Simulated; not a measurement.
The gradient vanishes at this geometry of PH4 (point group D4h).

```xyz
5

P      0.0000     0.0000     0.0000
H      1.4671     0.0000     0.0000
H      0.0000     1.4671     0.0000
H     -1.4671     0.0000     0.0000
H      0.0000    -1.4671     0.0000
```
Charge 0, spin multiplicity 2.

Q: A frequency calculation with PBE/def2-TZVP, unrestricted follows. What does it show?

A: First-order saddle, 2445i cm⁻¹. Harmonic wavenumbers (cm⁻¹): 2445i, 521, 1287, 1287, 1576, 1914 (the lowest ones). The lowest imaginary mode moves mainly H2, H3, H4, H5. Stepping along it and relaxing lowers the energy by 22.8 kcal/mol: the bonds are kept, in a shape that is four-coordinate with largest angles of 145° and 145° (that point against this one: sorted bond angles differing by up to 35°), and the point group is then D2d (first-order saddle, 975i cm⁻¹). Further pushes lead 12.5 kcal/mol lower still, to a minimum (same bonds, four-coordinate with largest angles of 172° and 99°; C2v). At the final point <S²> = 0.76.
